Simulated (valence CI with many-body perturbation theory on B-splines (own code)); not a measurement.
Level structure of Cm XXXII

Calculated by relativistic CI+MBPT: five valence electrons over a frozen Dirac-Fock core [Kr] 4d10 4f14, a basis of 11 s, 11 p, 10 d, 8 f, 5 g, 2 h functions for each j, with the one-electron correlation potential Σ1, the two-electron term Σ2, the three-electron term Σ3, Breit, model QED; selected CI, second order for the rest, scaled by the run's own slope (own B-spline code, finite nucleus).

No measured spectrum was set against this ion. As an estimate, large intervals hold to a few tenths of a per cent, small ones and those within an open d or f shell to about a per cent. Among the levels kept, up to 250 cm⁻¹ of a level comes from second order outside the variational space, and about a tenth of that is noise between levels of different J, which matters for small intervals. The list stops below the first excitations out of the core.

Levels 1 to 10 of 10, with energies above the lowest level, (5s^2 5p1/2^2 5p3/2) J=3/2. "Leading %" is the weight of the configuration and term that name the level; weights of strongly mixed levels are sums over their largest components and can fall short. In the jj column 3d3/2^4 stands for four electrons in 3d with j = 3/2. Lifetimes count E1, E2, E3, M1 and M2 decay at the calculated energies, and are blank where another channel may lead or the interval is too uncertain; long ones can be off by a factor of two.

```csv
No.,Configuration,Term,J,E (cm⁻¹),Leading %,Leading jj,Lifetime
1,5s²5p³,²P°,3/2,0,48,5s^2 5p1/2^2 5p3/2 (99 %),
2,5s²5p³,⁴S°,3/2,710110,55,5s^2 5p1/2 5p3/2^2 (99 %),151 ns
3,5s²5p³,²D°,5/2,738680,99,5s^2 5p1/2 5p3/2^2 (99 %),473 ns
4,5s²5p³,²P°,1/2,775560,99,5s^2 5p1/2 5p3/2^2 (99 %),214 ns
5,5s²5p²5d,²D,3/2,941280,40,5s^2 5p1/2^2 5d3/2 (99 %),43.4 ps
6,5s²5p²5d,²D,5/2,1106600,32,5s^2 5p1/2^2 5d5/2 (96 %),3.92 ps
7,5s5p⁴,⁴P,5/2,1320900,68,5s 5p1/2^2 5p3/2^2 (94 %),4.90 ps
8,5s5p⁴,²S,1/2,1397500,60,5s 5p1/2^2 5p3/2^2 (95 %),2.95 ps
9,5s5p⁴,²P,3/2,1405200,44,5s 5p1/2^2 5p3/2^2 (92 %),1.45 ps
10,5s²5p³,²P°,3/2,1491300,51,5s^2 5p3/2^3 (99 %),62.1 ns
```

The ionisation energy to 5s²5p² ³P0 of the next ion comes out as 1011.2 eV (NIST: 1030 ± 50 eV (theoretical)). All 10 levels together are meant to be complete up to 1595200 cm⁻¹.

Timing: the calculation behind this needed 2.1 min on one thread of Arm Neoverse V2. The host was shared, so the time is rough.
